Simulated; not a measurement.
Species: W4+. Configuration: [Kr] 4d10 4f14 5s2 5p4 5d2 5f2 (not the ground configuration). All-electron calculation, scalar-relativistic Kohn-Sham, B86b exchange with PBE correlation, spin-polarised, spherical densities, finite nucleus; open shells are filled with parallel spins first (spin-orbit coupling, left out, can overturn this in heavy ions); Fermi nuclear charge, rms radius 5.3658 fm. Program: a radial shooting solver on a logarithmic mesh with Libxc functionals.

Local quantities along the radius. ELF = 1/(1 + alpha^2) is the electron localisation function; alpha = (tau - tau_W)/tau_unif compares the Pauli kinetic energy density with that of the uniform gas (summed over spins). tau is taken from the large components.

r (bohr)     ELF    alpha
0.0006788  1.000  0.02226
0.00092    0.999  0.02296
0.001247   0.999  0.02435
0.001676   0.999  0.02666
0.002272   0.999  0.03058
0.003079   0.999  0.03710
0.004173   0.998  0.04834
0.00561    0.995  0.06830
0.007604   0.988   0.1091
0.01031    0.962   0.1999
0.01397    0.850   0.4196
0.01893    0.549   0.9071
0.02545    0.335    1.408
0.03449    0.445    1.116
0.04674    0.696   0.6606
0.06335    0.712   0.6355
0.08517    0.437    1.134
0.1154     0.398    1.229
0.1564     0.694   0.6645
0.212      0.600   0.8173
0.2873     0.267    1.658
0.3863     0.619   0.7842
0.5236     0.684   0.6803
0.7096     0.408    1.204
0.9616     0.387    1.259
1.293      0.528   0.9451
1.752      0.267    1.656
2.375      0.079    3.413
3.218      0.049    4.401
4.362      0.017    7.511
5.864      0.002    24.18
7.948      0.000    207.7

On this mesh the ELF has minima near r = 0.025, 0.099, 0.29, 0.83 bohr, which separate the shells, and maxima near 0.054 (0.74), 0.18 (0.72), 0.45 (0.71), 1.3 (0.53).

The run behind this took 0.28 s of wall time on one thread (processor not recorded).
